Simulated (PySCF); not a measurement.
The aim was a calculation of H4BN, charge -1, doublet, at a GFN2-xTB geometry (a state made from the parent by changing its charge; the spin is typed, not shown lowest) (in this run its highest filled SCF level lies above zero, so its values depend strongly on the basis, on diffuse functions most of all) with CAMB3LYP/6-31G, TDA in PySCF.

Here is a job for PySCF.
```python
from pyscf import gto, scf, dft, tdscf

mol = gto.M(
    atom='''
B    -0.857398    0.115055   -0.154719
N     0.698026   -0.114895   -0.100695
H    -1.471204   -0.938812    0.117819
H    -1.247129    1.063924    0.598994
H     1.151788    0.787058    0.048282
H     0.967354   -0.683176    0.713364
''',
    basis='6-31g',
    charge=-1,
    spin=1,
    verbose=4,
)

mf = dft.UKS(mol)
mf.xc = 'camb3lyp'
mf.max_cycle = 2
mf.kernel()
td = mf.TDA()
td.nstates = 5
td.kernel()
td.analyze()
```

Output, abridged:

```
       8b ->    9b     -0.10227
Excited State   2:      3.82262 eV    324.34 nm  f=0.0082
       8a ->   10a      0.31796
       9a ->   10a      0.15137
       8b ->    9b     -0.86234
       8b ->   10b     -0.33990
Excited State   3:      4.25398 eV    291.45 nm  f=0.0069
       8a ->   11a      0.19744
       9a ->   11a     -0.96307
       8b ->   11b     -0.12833
Excited State   4:      4.57801 eV    270.83 nm  f=0.0072
       8a ->   10a      0.83754
       9a ->   10a      0.11015
       9a ->   12a      0.12372
       8b ->    9b      0.43912
       8b ->   10b     -0.25595
Excited State   5:      5.02311 eV    246.83 nm  f=0.0342
       8a ->   10a     -0.37264
       8b ->    9b      0.19235
       8b ->   10b     -0.87425
       8b ->   11b      0.11893

** Transition electric dipole moments (AU) **
state          X           Y           Z        Dip. S.      Osc.
  1        -0.4485      0.0067     -0.1586      0.2263      0.0124
  2         0.2388      0.0232      0.1726      0.0873      0.0082
  3        -0.1077      0.0666     -0.2235      0.0660      0.0069
  4         0.0325     -0.0514     -0.2458      0.0641      0.0072
  5        -0.5155      0.1024     -0.0415      0.2779      0.0342

** Transition velocity dipole moments (imaginary part, AU) **
state          X           Y           Z        Dip. S.      Osc.
  1        -0.0404     -0.0087     -0.0549      0.0047      0.0384
  2         0.0166      0.0191      0.0574      0.0039      0.0187
  3        -0.0100      0.0258     -0.0584      0.0042      0.0178
  4         0.0299     -0.0288     -0.0794      0.0080      0.0318
  5        -0.0506      0.0379      0.0189      0.0044      0.0157

** Transition magnetic dipole moments (imaginary part, AU) **
state          X           Y           Z
  1        -0.0425     -0.6128     -0.0949
  2        -0.0274      0.2153     -0.1222
  3        -0.0443     -0.1344     -0.2603
  4         0.0533      0.0877      0.3164
  5         0.2396      0.3315     -0.3043
```

Task: Find the mistake and give the fix.

Result: The response ran on an unconverged SCF. The run doesn't converge: `WARN: Ground state SCF is not converged`. Mend: converge the SCF first.
```diff
 mf.xc = 'camb3lyp'
-mf.max_cycle = 2
 mf.kernel()
```
The mended run converges to -81.86045 Eh.
